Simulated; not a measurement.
## Four-centre ligand exchange

Start structure (GaNH₆, closed shell), relaxed at PBE0-D4/def2-TZVP:

```tsv
atom	x (Å)	y (Å)	z (Å)
Ga1	-0.4385	0.5725	-0.6525
N2	1.3287	0.3819	-0.2862
H3	-1.0346	-0.3636	-1.7506
H4	-1.2092	1.6684	0.1491
H5	-0.8287	-1.4494	1.4739
H6	-1.5745	-1.4650	1.4219
H7	1.9305	-0.2798	-0.7455
H8	1.8262	0.9352	0.3902
```

The step: GaNH₄ ([NH2][GaH2]) + H₂ → GaH₃ + NH₃ (still joined by a long Ga–N bond); bonds formed: Ga1–H6, N2–H5; bonds broken: H5–H6; bonds weakened to dative contacts: Ga1–N2. Computed with an electronic-structure code (basis: def2-TZVPP and def2-QZVPP); correlated methods freeze the cores. Filled d shells of the heavier atoms are correlated. The def2 sets are not built for correlating such inner shells, so the correlated values are less sure here. Extrapolation: Hartree–Fock as exp(−7.88 √X), correlation as X^−2.97. Energies below are by CCSD(T) at an estimated basis limit (MP2 extrapolated from triple and quadruple zeta, plus CCSD(T) − MP2 in triple zeta).

Question: What are the electronic barrier and the energy of the step, from the start structure to the end structure? (Judge from chemistry; the value comes from the calculation.)

Answer: By the calculation: Barrier 25.25 kcal/mol; step energy -13.49 kcal/mol (downhill); reverse barrier, their difference, 38.74 kcal/mol. Barrier and step energy count from the start structure, the reverse barrier from the end structure.

The saddle point: One imaginary mode of 1302i cm⁻¹.
```json
{"pair": "Ga1–H6", "start (Å)": "3.12", "saddle (Å)": "1.87", "end (Å)": "1.58"}
{"pair": "N2–H5", "start (Å)": "3.33", "saddle (Å)": "1.43", "end (Å)": "1.01"}
{"pair": "Ga1–N2", "start (Å)": "1.81", "saddle (Å)": "1.98", "end (Å)": "2.15"}
{"pair": "H5–H6", "start (Å)": "0.75", "saddle (Å)": "0.99", "end (Å)": "3.06"}
```

Zero-point energy (harmonic, PBE0-D4): ZPE is 31.62 kcal/mol at the start and 33.17 kcal/mol at the saddle, so the barrier goes from 25.25 to 26.80 kcal/mol.

T1 diagnostic: at most 0.015.

Labels in which every atom is bracketed show which atoms are joined, not bond orders.

For scale, one of the runs: CCSD(T)/def2-TZVPP, 163 basis functions, launched by `dft run in.yaml --threads 2 --pin off --events-out ev --progress --plain --max-ram 4352MiB`. Time: 34 s of wall clock on 2 CPU threads of an Intel Xeon Platinum 8375C; the host was shared. Peak host memory: 1.2 GiB.
